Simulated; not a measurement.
A set of 12 reactions (bond dissociation), with CCSD(T)/CBS values in kJ/mol:

| reaction | ΔE |
| --- | --- |
| `C[Si](C)(O)Cl` → `[OH]`• + `C[Si](C)Cl`• | 571.2 |
| `[OH][GeH2][GeH3]` → `[OH][GeH][GeH3]`• + H• | 366.3 |
| `CS[SiH](O)F` → `[CH3]`• + `O[SiH](F)[S]`• | 333.0 |
| `ClC(Cl)I` → `Cl[CH]I`• + Cl• | 324.1 |
| `C[SiH2]C1CC1` → `[CH]1CC1`• + `C[SiH2]`• | 423.2 |
| `C[CH2][GeH3]` → `[CH2][GeH3]`• + `[CH3]`• | 398.1 |
| `O[SiH2]C[SiH](O)F` → `[CH2][SiH2]O`• + `O[SiH]F`• | 432.4 |
| `[NH2][Al]([F])[Br]` → `[NH2][Al][Br]`• + F• | 669.6 |
| `O[Si@@H](F)N[Si@@H](O)F` → `[NH][SiH](O)F`• + `O[SiH]F`• | 544.1 |
| `C[O][In]([F])[Cl]` → `[CH3]`• + `[O][In]([F])[Cl]`• | 412.5 |
| `O[SiH2][NH][GeH2][OH]` → `[OH][GeH2]`• + `[NH][SiH2]O`• | 439.9 |
| `[OH][SnH]([OH])[OH]` → `[OH]`• + `[OH][SnH][OH]`• | 416.1 |

Calculated with an electronic-structure code (gas phase, PBE0-D4/def2-TZVP geometries, no zero-point term in ΔE). CCSD(T)/CBS adds triple-zeta CCSD(T) − MP2 to the extrapolated MP2 energy (def2 sets, frozen cores). This one scheme is used for every species, atoms too. Functionals use def2-TZVPP. B3LYP here is the variant with VWN-RPA as its local correlation; programs differ in this. No spin–orbit coupling; open shells (•) take unrestricted orbitals. Spin–orbit coupling would lower the free atoms: a little for Cl, F. Elements past krypton have def2 core potentials. Bonds to Br, Ge, I, In, Sn are less sure, by a few kJ/mol each and by 10 to 20 or more in all where they break to atoms, as the def2 sets lack core-valence functions. Scalar relativity is left out up to krypton. Each species was taken in one conformer, which may not be the lowest.

**Question.** Give the mean, mean absolute and largest difference (level minus CCSD(T)/CBS, kJ/mol) for: PBE-D4, r2SCAN-D4, PBE0-D4, B3LYP-D4, B2PLYP, PBE, PBE0, B3LYP, HF/def2-TZVPP, MP2/def2-TZVPP, SCS-MP2/def2-TZVPP, HF/def2-QZVPP, MP2/def2-QZVPP, CCSD/CBS(def2). (Estimate.)

**Answer.** Computed: 
```tsv
level	mean	mean absolute	largest
PBE-D4	-19.7	20.1	-38.1
r2SCAN-D4	-32.8	32.8	-44.0
PBE0-D4	-22.3	22.3	-36.7
B3LYP-D4	-27.8	27.8	-43.8
B2PLYP	-22.8	22.8	-31.6
PBE	-27.1	27.1	-50.7
PBE0	-28.7	28.7	-41.2
B3LYP	-39.7	39.7	-60.1
HF/def2-TZVPP	-140.5	140.5	-178.8
MP2/def2-TZVPP	10.4	12.9	22.3
SCS-MP2/def2-TZVPP	0.7	3.1	6.2
HF/def2-QZVPP	-140.6	140.6	-178.4
MP2/def2-QZVPP	18.1	20.0	31.3
CCSD/CBS(def2)	-10.1	10.1	-15.4
```

The largest T1 diagnostic in the set is 0.018, for `[OH][SnH][OH]`• (customary mark 0.045).

CCSD(T)/CBS is a level of theory with its own doubt, and the functionals carry their triple-zeta basis error, so these figures describe this set and don't rank the functionals.

Wall times of runs on species here (2 to 15 atoms): PBE-D4/def2-TZVPP single point (29 runs), 0.45 to 17 s each on 2 to 4 threads, plus one NVIDIA H100 GPU for 3 of the runs; r2SCAN-D4/def2-TZVPP single point (29 runs), 0.9 to 23 s each on 2 to 4 threads, plus one NVIDIA H100 GPU for 3 of the runs; MP2/def2-QZVPP single point (23 runs), 4.8 to 51 s each on 2 to 4 threads, plus one NVIDIA H100 GPU for 3 of the runs; PBE0-D4/def2-TZVP vibrational analysis (24 runs), 2.7 s to 3.2 min each on 2 to 4 threads. They ran on various AMD EPYC, Arm Neoverse and Intel Xeon processors (where recorded). Some hosts and some GPUs were shared, so the times are rough. The program was a development build.
